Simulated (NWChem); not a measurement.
# GaNH5F; SMILES of its parts N.[GaH2][F]

```xyz
8

Ga    -0.4349     0.2911     0.0000
H     -1.1390     0.3931     1.4118
H     -1.1390     0.3931    -1.4118
F      1.2577     0.9049     0.0000
N      0.3853    -1.7090     0.0000
H      1.3767    -1.4629     0.0000
H      0.1833    -2.2641    -0.8297
H      0.1833    -2.2641     0.8297
```
Atoms are numbered in this order, from 1.

Program: NWChem. Coordinates come from a B3LYP/6-31G* (spherical d) optimisation. Total energies compare along this basis series because the functional is fixed.

```csv
level,basis functions,energy (Ha),highest occupied level (eV),orbital gap (eV),dipole (D)
PBE0/def2-SVP,85,-2081.7305,…,…,…
PBE0/def2-SVPD,121,-2081.7490,-7.87,7.51,5.28
PBE0/def2-TZVP,140,-2082.1695,-7.81,7.67,5.27
PBE0/def2-TZVPP,180,-2082.1724,-7.81,7.66,5.25
```

Task: What belongs in the gaps?

Result: 
- PBE0/def2-SVP, highest occupied level (eV): -7.65
- PBE0/def2-SVP, orbital gap (eV): 8.01
- PBE0/def2-SVP, dipole (D): 5.39
